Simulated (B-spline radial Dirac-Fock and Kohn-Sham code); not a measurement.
**Run log: Be⁺**

ΔSCF core binding energies without Breit or QED terms, calculated with a radial B-spline solver. Keys: rel is the Hamiltonian (dirac, or spin-free x2c and nr, where L3 and M5 stand for the whole 2p and 3d shells), method is hf or an exchange,correlation pair (spin-unpolarised, also for the hole states), nuc the nuclear model, radius_factor scales its radius, rmax is the box in bohr, h the logarithmic mesh step, order the B-spline order, points the quadrature points per cell, c_factor scales the speed of light, and damp, ndamp, maxit and tol steer the iteration. The run stops when the commutator error falls below 10·tol·max(1, Z/10), or the numerical noise floor, and the energy has settled to about 1e-8 Ha; the virial ratio is −V/T.

Input (task.json):

```json
{"items": [{"Z": 4, "q": 1, "cfg": [[1, 0, 2], [2, 0, 1]], "A": 9, "rrms": 2.519, "do": "settings", "holes": ["K", "L3", "M5"],
  "settings": [{"rel": "dirac", "method": "hf", "nuc": "fermi", "radius_factor": 1.0, "rmax": 45.0, "h": 0.3, "order": 8, "points": 10, "c_factor": 1.0, "maxit": 60, "damp": 0.5, "ndamp": 3, "tol": 1e-08}]}]}
```

Command: `python xray2_run.py task.json out`

Ground-state iterations:

```
iter   energy (Ha)        error
   1      -13.99302598  2.67e-01
   2      -14.27966340  1.34e-02
   3      -14.28008381  6.68e-03
   4      -14.28018296  3.34e-03
   5      -14.28021457  1.32e-04
   6      -14.28021461  5.44e-06
   7      -14.28021461  3.49e-08
```

The ground state converged in 7 iterations, with total energy -14.28021 Ha, virial ratio 1.99961 and highest orbital energy -18.13 eV. Holes are computed only in closed shells, and unreliable hole states are left out.
